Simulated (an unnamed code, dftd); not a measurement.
System: BPH$_{3}$, charge 0, doublet. BPH3 (SMILES [BH]P, doublet).
B3LYP-D3(BJ)/def2-TZVP minimum from the unnamed code:
```
P
H 1 1.4082
H 1 1.4157 2 99.83
B 1 1.8225 2 105.56 3 -112.21
H 4 1.1822 1 136.05 2 154.84
```
Charge 0, spin multiplicity 2.

Property: enthalpy of formation at 298 K (by atomisation, with harmonic B3LYP-D3(BJ) thermal terms and the atoms' measured values of the G2/97 table; no spin-orbit terms), in kcal/mol. Radicals and triplets start from unrestricted determinants; spin-orbit coupling is neglected. Cores are frozen in correlated methods. Rows without X2C or -DK are non-relativistic. CBS(X,Y): correlation extrapolated as X^-3, Hartree-Fock from the larger set (Q,5: extrapolated as (X+1)exp(-9√X)). A bracket is a step between two methods taken in the basis named. Functionals run without relativity, which enters their misses. Double hybrids freeze cores in their MP2 part. '+ core + X2C': CCSD(T) terms for core correlation (cc-pwCVTZ, 1s frozen past Ne) and scalar relativity (cc-pVTZ-DK). For partners of very few electrons the exact lower level stands in for a higher one.

```
level                                                                                        program  enthalpy of formation at 298 K (kcal/mol)  difference against the last row
------------------------------------------------------------------------------------  --------------  -----------------------------------------  -------------------------------
r2SCAN-D3(BJ)/def2-TZVPD                                                             unnamed + dftd3                                       63.0                             -8.9
B3LYP-D3(BJ)/def2-TZVPD                                                              unnamed + dftd3                                       63.5                             -8.4
B2GP-PLYP-D3(BJ)/def2-TZVPD                                                          unnamed + dftd3                                       74.0                              2.1
B2GP-PLYP-D4/def2-TZVPD                                                              unnamed + dftd4                                       74.7                              2.8
MP2/cc-pV(T+d)Z                                                                              unnamed                                       85.3                             13.4
MP2/CBS(cc-pV(Q+d)Z,cc-pV(5+d)Z)                                                             unnamed                                       75.2                              3.3
CCSD(T)/CBS(cc-pV(T+d)Z,cc-pV(Q+d)Z) + core + X2C                                            unnamed                                       71.9                              0.0
CCSDT(Q)/cc-pV(D+d)Z                                                                         unnamed                                      101.2                             29.3
CCSDT(Q)/cc-pV(T+d)Z                                                                         unnamed                                       82.4                             10.5
CCSD(T)/CBS(cc-pV(Q+d)Z,cc-pV(5+d)Z) + [CCSDT(Q) - CCSD(T)]/cc-pV(D+d)Z + core + X2C         unnamed                                       71.8                             -0.1
CCSD(T)/CBS(cc-pV(Q+d)Z,cc-pV(5+d)Z) + [CCSDT(Q) - CCSD(T)]/cc-pV(T+d)Z + core + X2C         unnamed                                       71.9                              0.0
```
